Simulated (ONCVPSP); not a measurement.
**PBE ONCV dataset for technetium (Tc), fully relativistic all-electron reference.**

The input file (ONCVPSP 4.0.1):

```
# ATOM AND REFERENCE CONFIGURATION
# atsym  z   nc   nv     iexc    psfile
  Tc 43.00    8    1        4      upf
#
#   n    l    f
    1    0    2.00
    2    0    2.00
    2    1    6.00
    3    0    2.00
    3    1    6.00
    3    2   10.00
    4    0    2.00
    4    1    6.00
    4    2    4.00
#
# PSEUDOPOTENTIAL AND OPTIMIZATION
# lmax
    2
#
#   l,   rc,      ep,       ncon, nbas, qcut
    0    1.60    0.26    5    9    3.40
    1    1.75    0.06    4    9    5.00
    2    1.60    0.00    3    7    6.60
#
# LOCAL POTENTIAL
# lloc, lpopt,  rc(5),   dvloc0
    4    5    1.30    1.00
#
# VANDERBILT-KLEINMAN-BYLANDER PROJECTORs
# l, nproj, debl
    0    2    1.30
    1    3    2.00
    2    1    2.70
#
# MODEL CORE CHARGE
# icmod, fcfact, rcfact
    2    0.35    0.70
#
# LOG DERIVATIVE ANALYSIS
# epsh1, epsh2, depsh
   -3.00    5.00    0.02
#
# OUTPUT GRID
# rlmax, drl
    6.00    0.01
#
# TEST CONFIGURATIONS
# ncnf
    4
# nvcnf
#   n    l    f
    2
    4    2    5.00
    5    0    2.00
#
    2
    4    2    5.00
    5    0    1.00
#
    1
    4    2    5.00
#
    3
    4    2    5.00
    5    0    1.00
    5    1    1.00
#
```

Command:

```bash
oncvpspr.x < Tc.dat > Tc.out
```

Resulting log (shortened: citation, most of the input echo, consistency checks and plot data are left out):

```
ONCVPSP  (Optimized Norm-Conservinng Vanderbilt PSeudopotential)
relativistic version 4.0.1

#   n    l    f        energy (Ha)
    1    0    2.00    -7.6766840D+02
    2    0    2.00    -1.1047873D+02
    2    1    6.00    -9.7615215D+01    -1.0196100D+02
    3    0    2.00    -2.0182329D+01
    3    1    6.00    -1.6182597D+01    -1.6909508D+01
    3    2   10.00    -1.0255521D+01    -1.0395276D+01
    4    0    2.00    -3.8081900D+00
    4    1    6.00    -2.7341840D+00    -2.8449661D+00
    4    2    4.00    -1.2865401D+00    -1.2993059D+00

Reference configufation results
  iterations    20
  all-electron total energy (Ha)   -4.28437064D+03

Begin loop to  construct optimized pseudo wave functions
and semi-local pseudopoentials for all angular momenta

WARNING wellstate: moderately localized bound state found for n= 5 l=  0
WARNING scattering state with energy  0.05000000
WARNING will be used for the first projector

   Wellstate for l =  0  n =  7 kap= -1
     eigenvalue =   0.0500
     asymptotic potential =   0.5500
     half-point radius =  6.7315

   Wellstate for l =  0  n =  8 kap= -1
     eigenvalue =   1.3500
     asymptotic potential =   1.8500
     half-point radius =  4.9588

Calculating optimized projector #   1

 for l=   0

    Fraction of norm inside rc  0.027990
    Optimizing pswf for qcut=   3.40 a_B^-1,  ecut=   5.79 Ha

optimize: ERROR ps0norm > uunorm, code will stop
```

The run stopped because the continuity conditions at rc already need more norm inside rc than the all-electron wave has, so norm conservation cannot be met.

The run took about 0.33 s on one core of a shared server CPU.
